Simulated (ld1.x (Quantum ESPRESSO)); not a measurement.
# Plane-wave convergence, TM potential for polonium

polonium (Po), norm-conserving Troullier–Martins (Kleinman–Bylander form), made with ld1.x (Quantum ESPRESSO) 7.5 (LDA (PZ), fully relativistic). Core [Xe] 4f14, reference 5d10 6s2 6p3 (charge +1). Waves: 6s (bound): rc 1.55 bohr; 6p (bound): rc 1.65 bohr; 5d (bound): rc 1.90 bohr. Local part: all-electron potential smoothed inside 1.35 bohr (lloc = -1). Core correction: Bessel-smoothed model core inside 1.00 bohr.

Open shells are filled in proportion to 2j + 1 (rel_dist='average').

The pseudo-atom Hamiltonian at the reference potential is diagonalised in spherical Bessel functions j_l(qr) that vanish at 20 bohr, with q² up to the cutoff. All-electron valence levels (Ry): 6s -1.8523, 6p1/2 -1.1259, 6p3/2 -0.9155, 5d3/2 -3.2200, 5d5/2 -2.9648.

Task: How do the lowest levels (Ry) of each channel move with the cutoff, and are there ghosts?

Result:

```tsv
cutoff (Ry)	s #1	s #2	p1/2 #1	p1/2 #2	p1/2 #3	p3/2 #1	p3/2 #2	p3/2 #3	d3/2 #1	d5/2 #1	d5/2 #2	f #1	f #2	Σ f·Δε (mRy)
8	-1.8175	-0.6353	-1.0849	-0.2333	-0.0769	-0.9046	-0.2037	-0.0634	-0.9725	-0.9659	-0.1562	-0.0599	0.0265	21115.2
15	-5.8442	-1.7460	-1.1408	-0.2391	-0.0790	-1.0275	-0.2218	-0.0719	-1.8101	-1.7687	-0.2008	-0.0604	0.0247	13267.8
25	-11.0509	-1.8287	-1.2330	-0.3391	-0.2037	-1.2599	-0.2789	-0.0952	-2.7192	-2.5786	-0.2377	-0.0608	0.0234	5163.7
40	-13.2729	-1.8472	-3.3198	-1.1216	-0.2395	-3.1330	-0.8666	-0.2045	-3.1798	-2.9385	-0.2552	-0.0611	0.0225	430.7
60	-13.5303	-1.8507	-3.9731	-1.1248	-0.2397	-3.9021	-0.9026	-0.2079	-3.2196	-2.9645	-0.2568	-0.0611	0.0222	33.2
90	-13.5661	-1.8517	-4.0356	-1.1254	-0.2399	-4.0621	-0.9119	-0.2089	-3.2199	-2.9647	-0.2568	-0.0611	0.0221	9.6
120	-13.5714	-1.8521	-4.0451	-1.1257	-0.2399	-4.0868	-0.9151	-0.2093	-3.2200	-2.9648	-0.2568	-0.0611	0.0221	1.4
180	-13.5716	-1.8523	-4.0454	-1.1258	-0.2399	-4.0877	-0.9154	-0.2094	-3.2200	-2.9648	-0.2568	-0.0611	0.0221	0.2
400	-13.5717	-1.8523	-4.0456	-1.1258	-0.2399	-4.0880	-0.9154	-0.2094	-3.2200	-2.9648	-0.2568	-0.0611	0.0221	0.0
```

Result: ghost states, extra bound levels that the all-electron valence spectrum of the same l lacks: s at -184.7 eV, p3/2 at -55.6 eV, p1/2 at -55.0 eV (a true bound ghost makes a file unfit for plane-wave use); 10 mRy is reached at 90 Ry and 1 mRy at 140 Ry.

The calculation behind this needed 3.6 s on one thread (processor not recorded).
